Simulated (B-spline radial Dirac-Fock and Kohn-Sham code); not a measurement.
# Auger decay of the N5 hole in Cm⁶⁺

System: Cm⁶⁺ in the configuration 1s2 2s2 2p6 3s2 3p6 3d10 4s2 4p6 4d10 4f14 5s2 5p6 5d10 5f4 6s2 6p6, inside a Watson sphere of charge -6 and radius 1.8 Å (a model of the Madelung potential; inside it an electron's potential energy is raised by 48.0 eV).

Calculated with a radial B-spline solver, using independent-particle radiative and Coulomb Auger rates from relativistic LDA hole-state orbitals, with Dirac-Fock energies. Kinetic energies are configuration averages from the vacuum level; the two-hole energies are estimated from single-hole states.

| transition | kinetic energy (eV) | width (meV) | share (%) |
| --- | --- | --- | --- |
| N5-N7O2 | 6.90 | 844 | 13.2 |
| N5-N7O3 | 82.60 | 824 | 12.9 |
| N5-N6O5 | 196.6 | 766 | 11.9 |
| N5-N7O4 | 198.8 | 833 | 13.0 |
| N5-N7O5 | 210.8 | 1470 | 23.0 |
| N5-N7P1 | 287.8 | 192 | 3.0 |
| N5-N7P2 | 315.8 | 178 | 2.8 |
| N5-N7P3 | 332.8 | 158 | 2.5 |
| N5-O4O5 | 563.5 | 118 | 1.8 |
| N5-O5O5 | 575.2 | 132 | 2.1 |

Coster-Kronig rates are the weakest part of this model and often come out 1.5 to 2.5 times too large. Channels within a few eV of threshold rest on estimated energies and may be closed in reality. The listed channels hold 86 % of the non-radiative rate. Summed by principal shells, of 6.41 eV in all: NNO 77.7 %, NOO 12.2 %, NNP 9.0 %, NOP 1.2 %.
